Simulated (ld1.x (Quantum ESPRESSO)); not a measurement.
cobalt: PAW pseudisation with PBEsol, scalar-relativistic reference atom.

cobalt, PAW, made with ld1.x (Quantum ESPRESSO) 7.5 (PBEsol, scalar-relativistic). Core [Ar], reference 3d7 4s2 4p0. Waves: 4s (bound): rcut 0.80, rcutus 0.90 bohr; 4s channel at 0.25 Ry: rcut 0.80, rcutus 0.90 bohr; 4p (bound, empty): rcut 2.95, rcutus 3.25 bohr; 4p channel at 1.85 Ry: rcut 2.95, rcutus 3.25 bohr; 3d (bound): rcut 0.70, rcutus 0.90 bohr; 3d channel at -0.3 Ry: rcut 0.70, rcutus 0.90 bohr. Local part: all-electron potential smoothed inside 1.55 bohr (lloc = -1). Core correction: a·sin(br)/r model core, default radius (ld1.x builds one for every PAW set, though the input has nlcc=.false.). Augmentation charge: PSQ, inside the norm-conserving radii.

Does the generator finish with these settings?

No. ld1.x (Quantum ESPRESSO) 7.5 stopped with "new_paw_hamiltonian: negative rho": the spherical valence density built from the smooth waves and the augmentation charge turned negative at some radius. The 4s radius of 0.90 bohr lies inside the outermost node of the all-electron wave at 0.96 bohr.

The run behind this lasted 0.7 s of wall time on one thread (processor not recorded).
